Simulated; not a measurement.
Reactions of `O=C=C=C[SiH3]`.

Calculated with an electronic-structure code (gas phase, PBE0-D4/def2-TZVP geometries, no zero-point term in ΔE). CCSD(T)/CBS adds triple-zeta CCSD(T) − MP2 to the extrapolated MP2 energy (def2 sets, frozen cores). This one scheme is used for every species. One conformer a species, not always the lowest.

(1) Order these by ΔE at CCSD(T)/CBS, lowest first. (An estimate is asked.)
A. `O=C=C=C[SiH3]` + `O[SiH](O)[SiH3]` → `O[SiH]([SiH3])O[SiH3]` + `C=C=C=O`
B. `O=C=C=C[SiH3]` + `OBN[SiH3]` → `OBN([SiH3])[SiH3]` + `C=C=C=O`
C. `O=C=C=C[SiH3]` + `NC([SiH3])S` → `NC([SiH3])S[SiH3]` + `C=C=C=O`
D. `O=C=C=C[SiH3]` + `OBS` → `[SiH3]OBS` + `C=C=C=O`

Largest T1 diagnostic: 0.018, for `C=C=C=O`.

Results:

(1) A (-24.2 kcal/mol), D (-20.1 kcal/mol), C (-14.1 kcal/mol), B (-11.7 kcal/mol).

Wall times of runs on species here: PBE0-D4/def2-TZVP vibrational analysis (7 runs), 20 s to 2.6 min each. They ran on 2 threads of various AMD EPYC, Arm Neoverse and Intel Xeon processors (where recorded), plus one NVIDIA H100 GPU for 2 of the runs. Some shared hosts and GPUs; development build.
